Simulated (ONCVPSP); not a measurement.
# Building the ONCV potential for Mn (PW91, scalar-relativistic).

Input for ONCVPSP 4.0.1:

```
# ATOM AND REFERENCE CONFIGURATION
# atsym  z   nc   nv     iexc    psfile
  Mn 25.00    5    2  -109134      upf
#
#   n    l    f
    1    0    2.00
    2    0    2.00
    2    1    6.00
    3    0    2.00
    3    1    6.00
    3    2    5.00
    4    0    2.00
#
# PSEUDOPOTENTIAL AND OPTIMIZATION
# lmax
    2
#
#   l,   rc,      ep,       ncon, nbas, qcut
    0    2.50    0.00    4    8    2.20
    1    2.35    0.29    3    7    3.40
    2    1.95    0.00    4    9    7.30
#
# LOCAL POTENTIAL
# lloc, lpopt,  rc(5),   dvloc0
    4    5    1.95    0.00
#
# VANDERBILT-KLEINMAN-BYLANDER PROJECTORs
# l, nproj, debl
    0    1    2.50
    1    2    1.80
    2    2    2.30
#
# MODEL CORE CHARGE
# icmod, fcfact, rcfact
    3    5.50    1.45
#
# LOG DERIVATIVE ANALYSIS
# epsh1, epsh2, depsh
   -2.00    5.00    0.02
#
# OUTPUT GRID
# rlmax, drl
    6.00    0.01
#
# TEST CONFIGURATIONS
# ncnf
    4
# nvcnf
#   n    l    f
    2
    3    2    5.00
    4    0    1.00
#
    2
    3    2    5.00
    4    0    0.00
#
    2
    3    2    4.00
    4    0    0.00
#
    2
    3    2    3.00
    4    0    0.00
#
```

Command:

```bash
oncvpsp.x < Mn.dat > Mn.out
```

Output (shortened: citation, most of the input echo, consistency checks and plot data are left out):

```
ONCVPSP  (Optimized Norm-Conservinng Vanderbilt PSeudopotential)
scalar-relativistic version 4.0.1

#   n    l    f        energy (Ha)
    1    0    2.00    -2.3633934E+02
    2    0    2.00    -2.7346079E+01
    2    1    6.00    -2.3171604E+01
    3    0    2.00    -3.1559993E+00
    3    1    6.00    -2.0079059E+00
    3    2    5.00    -2.5147605E-01
    4    0    2.00    -1.8961176E-01

Reference configufation results
  iterations    30
  all-electron total energy (Ha)   -1.15861592D+03

Begin loop to  construct optimized pseudo wave functions
and semi-local pseudopoentials for all angular momenta

Calculating optimized projector #   1

 for l=   0

    Fraction of norm inside rc  0.350290
    Optimizing pswf for qcut=   2.19 a_B^-1,  ecut=   2.41 Ha
    Residual kinetic energy error=  4.57D-03 Ha

    Energy error per electron        Cutoff
         Ha          eV             Ha
         0.01000     0.27211        1.77
         0.00100     0.02721        7.35
         0.00010     0.00272       25.22
         0.00001     0.00027       30.07

WARNING wellstate: moderately localized bound state found for n= 4 l=  1
WARNING scattering state with energy  0.05000000
WARNING will be used for the first projector

   Wellstate for l =  1  n =  4
     eigenvalue =   0.0500
     asymptotic potential =   0.5500
     half-point radius =  4.6152

   Wellstate for l =  1  n =  6
     eigenvalue =   1.8500
     asymptotic potential =   2.3500
     half-point radius =  4.7473

Calculating optimized projector #   1

 for l=   1

    Fraction of norm inside rc  0.245771
    Optimizing pswf for qcut=   3.39 a_B^-1,  ecut=   5.76 Ha
    Residual kinetic energy error=  2.59D-05 Ha

    Energy error per electron        Cutoff
         Ha          eV             Ha
         0.01000     0.27211        1.01
         0.00100     0.02721        3.28
         0.00010     0.00272        4.92
         0.00001     0.00027        8.26

Calculating optimized projector #   2

 for l=   1

    Fraction of norm inside rc  0.154442
    Optimizing pswf for qcut=   3.39 a_B^-1,  ecut=   5.76 Ha
    Residual kinetic energy error=  1.70D-03 Ha

    Energy error per electron        Cutoff
         Ha          eV             Ha
         0.01000     0.27211        4.70
         0.00100     0.02721        6.69
         0.00010     0.00272       38.48
         0.00001     0.00027       70.69

   Wellstate for l =  2  n =  5
     eigenvalue =   2.0485
     asymptotic potential =   2.5485
     half-point radius =  3.5676

Calculating optimized projector #   1

 for l=   2

    Fraction of norm inside rc  0.864728
    Optimizing pswf for qcut=   7.30 a_B^-1,  ecut=  26.62 Ha
    Residual kinetic energy error=  5.41D-05 Ha

    Energy error per electron        Cutoff
         Ha          eV             Ha
         0.01000     0.27211       19.55
         0.00100     0.02721       22.80
         0.00010     0.00272       26.47
         0.00001     0.00027       72.45

Calculating optimized projector #   2

 for l=   2

    Fraction of norm inside rc  0.229855
    Optimizing pswf for qcut=   7.30 a_B^-1,  ecut=  26.62 Ha
    Residual kinetic energy error=  7.69D-04 Ha

    Energy error per electron        Cutoff
         Ha          eV             Ha
         0.01000     0.27211       21.95
         0.00100     0.02721       26.59
         0.00010     0.00272       73.55
         0.00001     0.00027      104.24

Construct Vanderbilt / Kleinmman-Bylander projectors

B matrix Hermiticity error, ll=   1
   1   2   -6.6009E-05

  Orthonormal projector coefficients  2.4937E+00  3.6576E-01

B matrix Hermiticity error, ll=   2
   1   2   -1.6162E-04

  Orthonormal projector coefficients -6.4712E+00 -2.1831E+00

Model core correction analysis
  based on d2Exc/dn_idn_j

d2excae - all-electron derivatives

   -2.476001D-02   -7.650487D-03
   -7.648369D-03   -3.070028D-02

d2excps - pseudofunction derivatives with no core correction

   -4.832958D-02   -9.349760D-03
   -9.347737D-03   -3.110929D-02

rms 2nd derivative error    1.184765E-02

rmatch, rhocmatch    1.2131    3.0297

Teter function model core charge with specified parameters

d2excps - pseudofunction derivatives with core correction

   -2.829844D-02   -7.657712D-03
   -7.656150D-03   -3.009813D-02

rms 2nd derivative error    1.794660E-03

Pseudoatom total energy  -14.190529

Diagnostic tests using Vanderbilt-Kleinman-Bylander pseudopotentials
  1 or more projectors used as specified by nproj input data

   l    rcore       rmatch      e in        delta e   norm test  slope test

   0   2.5018898   2.5778525  -0.1896118  -0.0000005   1.0000000   1.0000264

   1   2.3566135   2.4281654   0.0500000  -0.0000163   0.9999864   0.9999864
   1   2.3566135   2.4281654   1.8500000  -0.0000032   1.0003042   1.0003042

   2   1.9577217   2.0171624  -0.2514760  -0.0000007   1.0000778   1.0000843
   2   1.9577217   2.0171624   2.0485239   0.0000254   1.0000731   1.0000731

 Testing for bound ghosts
   n   l    E NL Schr. Eq   E Basis Diag.   E Cutoff

   1   0       -0.189612       -0.186278     29.81

   2   1       -0.052089       -0.024041     39.60

   3   2       -0.251477       -0.250980    115.77

 Testing for highly-localized positive-energy ghosts
       l    <radius>/rc     E Basis Diag.   E Cutoff

       0        0.632440        0.411353     29.81  WARNING - GHOST(+)

Test configuration 0

   n   l     f        eae           eps        diff
   1   0  2.0000 -236.33934444
   2   0  2.0000  -27.34607917
   2   1  6.0000  -23.17160440
   3   0  2.0000   -3.15599928
   3   1  6.0000   -2.00790595
   3   2  5.0000   -0.25147605   -0.25147680   -7.46D-07
   4   0  2.0000   -0.18961176   -0.18961222   -4.61D-07

    Total energies and differences
      AE_ref= -1.15861592D+03  AE_tst= -1.15861592D+03  dif=  0.00D+00
      PS_ref= -1.41905289D+01  PS_tst= -1.41905289D+01  dif= -2.22D-12
      PSP excitation error=  2.22D-12

Test configuration 1

   n   l     f        eae           eps        diff
   1   0  2.0000 -236.64492596
   2   0  2.0000  -27.64480882
   2   1  6.0000  -23.47091824
   3   0  2.0000   -3.45893427
   3   1  6.0000   -2.31130686
   3   2  5.0000   -0.55113667   -0.55072958    4.07D-04
   4   0  1.0000   -0.43862295   -0.43897906   -3.56D-04

    Total energies and differences
      AE_ref= -1.15861592D+03  AE_tst= -1.15830447D+03  dif=  3.11D-01
      PS_ref= -1.41905289D+01  PS_tst= -1.38790068D+01  dif=  3.12D-01
      PSP excitation error= -6.56D-05

Test configuration 2

   n   l     f        eae           eps        diff
   1   0  2.0000 -237.00389514
   2   0  2.0000  -27.99370601
   2   1  6.0000  -23.82066406
   3   0  2.0000   -3.81197820
   3   1  6.0000   -2.66438572
   3   2  5.0000   -0.89697742   -0.90349315   -6.52D-03

    Total energies and differences
      AE_ref= -1.15861592D+03  AE_tst= -1.15772966D+03  dif=  8.86D-01
      PS_ref= -1.41905289D+01  PS_tst= -1.33013526D+01  dif=  8.89D-01
      PSP excitation error= -2.91D-03

Test configuration 3

   n   l     f        eae           eps        diff
   1   0  2.0000 -237.69701223
   2   0  2.0000  -28.71139925
   2   1  6.0000  -24.53617521
   3   0  2.0000   -4.47885995
   3   1  6.0000   -3.32151914
   3   2  4.0000   -1.51827124   -1.52742932   -9.16D-03

    Total energies and differences
      AE_ref= -1.15861592D+03  AE_tst= -1.15653090D+03  dif=  2.09D+00
      PS_ref= -1.41905289D+01  PS_tst= -1.20938667D+01  dif=  2.10D+00
      PSP excitation error= -1.16D-02

Test configuration 4

   n   l     f        eae           eps        diff
   1   0  2.0000 -238.51352263
   2   0  2.0000  -29.55978816
   2   1  6.0000  -25.38217069
   3   0  2.0000   -5.23913637
   3   1  6.0000   -4.06996908
   3   2  3.0000   -2.23640781   -2.23098841    5.42D-03

    Total energies and differences
      AE_ref= -1.15861592D+03  AE_tst= -1.15466101D+03  dif=  3.95D+00
      PS_ref= -1.41905289D+01  PS_tst= -1.02201271D+01  dif=  3.97D+00
      PSP excitation error= -1.55D-02
```

The run took about 3 s on one core of a shared server CPU.
